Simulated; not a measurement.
Species: Cr IV. Configuration: [Ar] 3d3.

Method: Dirac Kohn-Sham, PW91, spin-unpolarised, spherical densities, finite nucleus; open shells are shared between the two j in proportion to 2j + 1; Fermi nuclear charge, rms radius 3.6452 fm; computed with a radial shooting solver on a logarithmic mesh with Libxc functionals.

Energy parts (hartree):
part                       energy
total                 -1048.85977
kinetic                1061.24671
electron-nucleus      -2474.37119
Hartree                 412.13282
exchange-correlation    -47.86811

Orbitals (lengths in bohr, moments of r in powers of bohr; r(max) is where P^2 peaks):
| orbital | occ. | eigenvalue (hartree) | r(max) | <r^4> |
|---|---|---|---|---|
| 1s1/2 | 2 | -217.5921 | 0.04160 | 0.00007591 |
| 2s1/2 | 2 | -26.00650 | 0.2436 | 0.01806 |
| 2p1/2 | 2 | -22.31038 | 0.1961 | 0.01379 |
| 2p3/2 | 4 | -21.99246 | 0.1984 | 0.01431 |
| 3s1/2 | 2 | -4.14333 | 0.7726 | 1.318 |
| 3p1/2 | 2 | -3.10679 | 0.7861 | 1.779 |
| 3p3/2 | 4 | -3.06734 | 0.7927 | 1.839 |
| 3d3/2 | 1.2 | -1.44413 | 0.7905 | 5.098 |
| 3d5/2 | 1.8 | -1.44007 | 0.7925 | 5.149 |
| 4s1/2 | 0 | -1.07276 | 2.199 | 64.14 |
| 4p1/2 | 0 | -0.84503 | 2.499 | 104.3 |
| 4p3/2 | 0 | -0.83998 | 2.515 | 106.5 |

The highest occupied level is 3d5/2 at -39.186 eV. The density falls to 0.001 e/bohr^3 at r = 2.80 bohr. The electron density at the nucleus is 1.144e+04 e/bohr^3. For comparison, the ionisation energy in NIST's Atomic Spectra Database is 49.16 eV (semi-empirical). In exact Kohn-Sham theory the highest level is minus the ionisation energy, but local and semilocal functionals leave it too shallow, through self-interaction and a potential that decays too fast; potentials with the right tail come closer. Summed over all electrons, <r^2> = 13.31 bohr^2, which gives a Langevin (diamagnetic) susceptibility term of -10.5 x 10^-6 cm^3/mol.

Beside tabulated values, note that spin-unpolarised runs miss the spin-polarisation part of the exchange energy of open shells.

The run behind this took 0.09 s of wall time on one thread of Arm Neoverse V2. The host was shared with other jobs.
